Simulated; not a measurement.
Reactions of C$_{6}$H$_{18}$FHfN$_{3}$, SMILES `C[N](C)[Hf]([F])([N](C)C)[N](C)C`.

Gas-phase electronic energies from the program, PBE0-D4/def2-TZVP geometries. CBS: MP2 limit from def2 TZ/QZ plus the TZ coupled-cluster correction, frozen cores. This one scheme is used for every species. Double bonds are as drawn, so ΔE can hold a change between cis and trans. DFT in def2-TZVPP. def2 core potentials past Kr. For Br, Hf, I, Se outer-core shells are correlated without core-valence functions, which leaves a few kJ/mol of doubt a bond. Scalar relativity is left out up to krypton. Each species was taken in one conformer, which may not be the lowest.

```
                                                                                       reaction  B97M-V (kcal/mol)
           `C[N](C)[Hf]([F])([N](C)C)[N](C)C` + HBr → `C[N](C)[Hf]([Br])([N](C)C)[N](C)C` + H–F                0.6
           `C[N](C)[Hf]([F])([N](C)C)[N](C)C` + H₂Se → `C[N](C)[Hf]([F])([SeH])[N](C)C` + `CNC`              -11.1
`C[N](C)[Hf]([F])([N](C)C)[N](C)C` + `O/C=C\I` → `C[N](C)[Hf]([I])([N](C)C)[N](C)C` + `O/C=C\F`               12.4
             `C[N](C)[Hf]([F])([N](C)C)[N](C)C` + HI → `C[N](C)[Hf]([I])([N](C)C)[N](C)C` + H–F                3.7
         `C[N](C)[Hf]([F])([N](C)C)[N](C)C` + H₂Se → `C[N](C)[Hf]([SeH])([N](C)C)[N](C)C` + H–F               18.3
```

Give the CCSD(T)/CBS values in the same order. (Best estimate.)

The calculation gave: -4.1, -12.6, 11.0, -3.3, 12.0 kcal/mol.

Largest T1 diagnostic: 0.014, for `C[N](C)[Hf]([F])([N](C)C)[N](C)C`.

Wall-clock times of runs on species here (2 to 30 atoms): PBE0-D4/def2-TZVPP single point (12 runs), 0.15 to 7.5 s each on 2 to 11 threads, plus one NVIDIA H100 GPU for 5 of the runs; CCSD(T)/def2-TZVPP single point (12 runs), 0.25 s to 3.6 min each on 2 to 11 threads, plus one NVIDIA H100 GPU for 5 of the runs. They ran on AMD EPYC 7R13 or Arm Neoverse V1 (where recorded). Some hosts and some GPUs were shared, and the program was a development build.
